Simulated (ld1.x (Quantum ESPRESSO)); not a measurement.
## Scattering properties, PAW potential for Al (Z = 13)

- Element: aluminium (Al)
- Generator: ld1.x (Quantum ESPRESSO) 7.5
- Type: PAW
- Functional: LDA (PZ)
- Relativity: non-relativistic
- Frozen core: [Ne]
- Valence charge: 3
- Reference configuration: 3s2 3p1
- Partial waves: 3s (bound): rcut 1.60, rcutus 2.05 bohr; 3s channel at 0.25 Ry: rcut 1.60, rcutus 2.05 bohr; 3p (bound): rcut 1.75, rcutus 2.45 bohr; 3p channel at 1.4 Ry: rcut 1.75, rcutus 2.45 bohr; 3d channel at -0.05 Ry: rcut 1.80, rcutus 2.00 bohr
- Local potential: all-electron potential smoothed inside 1.56 bohr (lloc = -1)
- Core correction: Bessel-smoothed model core inside 0.90 bohr
- Augmentation charge: PSQ, radius 1.60 bohr

The phase is arctan(r·u′/u) with u = r·R(r), unwrapped; energies in Ry, scanned from -3 to 5 Ry. A pole is an energy at which the radial function vanishes at the test radius. The pseudo phase is shifted by a multiple of π to meet the all-electron one at the reference energy, and phase errors are pseudo minus all-electron; the curves can meet again beyond the range given. Levels narrower than the energy grid can be missing from the lists of poles.

Question: For each channel, where are the poles, and over which energies does the pseudopotential scatter like the atom?

Answer:

```tsv
channel	radius (bohr)	reference energy (Ry)	poles, all-electron	poles, pseudo	unbroken range about the reference energy with phases within 0.05 rad	phase error 1 Ry above the reference energy (rad)
s	2.66	-0.57	0.62	0.62	below 3.1	-0.000
p	2.66	-0.21	1.39	1.39	below 3.7	-0.000
d	2.66	-0.05	2.17	2.20	below 3.7	+0.003
```

Phases in the s channel:

| E (Ry) | all-electron | pseudo |
| --- | --- | --- |
| -3.00 | 1.306 | 1.306 |
| -2.52 | 1.266 | 1.266 |
| -2.04 | 1.200 | 1.200 |
| -1.56 | 1.071 | 1.071 |
| -1.08 | 0.696 | 0.696 |
| -0.60 | -0.601 | -0.601 |
| -0.12 | -1.308 | -1.308 |
| 0.36 | -1.510 | -1.510 |
| 0.84 | -1.611 | -1.611 |
| 1.32 | -1.684 | -1.684 |
| 1.80 | -1.756 | -1.757 |
| 2.28 | -1.850 | -1.852 |
| 2.76 | -2.009 | -2.021 |
| 3.24 | -2.400 | -2.472 |
| 3.72 | -3.440 | -3.650 |
| 4.20 | -4.168 | -4.284 |
| 4.68 | -4.413 | -4.498 |

Time and hardware: the run behind this took 1.9 s (wall time) on one thread (processor not recorded).
